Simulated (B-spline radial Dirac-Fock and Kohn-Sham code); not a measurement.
How core holes in Db⁵⁺ decay

System: Db⁵⁺ in the configuration 1s2 2s2 2p6 3s2 3p6 3d10 4s2 4p6 4d10 4f14 5s2 5p6 5d10 5f14 6s2 6p6 (predicted ground configuration).

The run's input, task.json:

```json
{"items": [{
  "Z": 105,
  "q": 5,
  "cfg": [[1, 0, 2], [2, 0, 2], [2, 1, 6], [3, 0, 2], [3, 1, 6], [3, 2, 10], [4, 0, 2], [4, 1, 6], [4, 2, 10], [4, 3, 14], [5, 0, 2], [5, 1, 6], [5, 2, 10], [5, 3, 14], [6, 0, 2], [6, 1, 6]],
  "A": 268,
  "rrms": 5.9599,
  "do": ["binding", "quiet", "decay"],
  "holes": ["K", "L1", "L2", "L3", "M1", "M2", "M3", "M4", "M5", "N1", "N2", "N3", "N4", "N5", "N6", "N7"]
}]}
```

Run with: `python xray_run.py task.json out`

The computed values come from a radial finite-basis atomic code: a relativistic independent-particle model: LDA orbitals of the hole state, radiative multipoles to third order, Auger rates from the Coulomb interaction with a continuum orbital, Dirac-Fock energies.

Partial widths are in eV. Coster-Kronig decay leaves a hole in the same principal shell; its rates are the weakest part of the model, often 1.5 to 2.5 times too large and more for N holes. Holes without an open Auger channel, or with an unreliable SCF state, are not listed.

```csv
hole,radiative,Auger,Coster-Kronig,total,fluorescence yield,lifetime (fs)
K (1s),153,2.74,0,156,0.982,0.00422
L1 (2s),4.96,2.45,11.4,18.8,0.264,0.0350
L2 (2p1/2),8.19,3.18,2.53,13.9,0.589,0.0474
L3 (2p3/2),6.61,5.37,0,12.0,?,?
M1 (3s),0.275,1.99,19.3,21.5,0.0128,0.0306
M2 (3p1/2),0.274,2.06,15.0,17.3,0.0158,0.0380
M3 (3p3/2),0.309,3.28,9.82,13.4,0.0230,0.0491
M4 (3d3/2),0.441,4.55,0.580,5.57,0.0792,0.118
M5 (3d5/2),0.399,4.94,0,5.34,0.0747,0.123
N1 (4s),0.0212,0.729,13.2,13.9,0.00152,0.0472
N2 (4p1/2),0.0242,0.778,12.2,13.0,0.00186,0.0506
N3 (4p3/2),0.0153,0.929,8.11,9.06,0.00169,0.0727
N4 (4d3/2),0.0115,1.09,4.64,5.74,0.00200,0.115
N5 (4d5/2),0.00909,1.23,5.26,6.50,0.00140,0.101
N6 (4f5/2),0.000395,1.11,0,1.11,0.000355,0.592
N7 (4f7/2),0.000342,1.23,0,1.23,0.000278,0.534
```

Question: What are the fluorescence yield and the lifetime of the L3 (2p3/2) hole?

Answer: The yield is the radiative width over the total, 0.552, and the lifetime is ħ/Γ = 0.0550 fs.
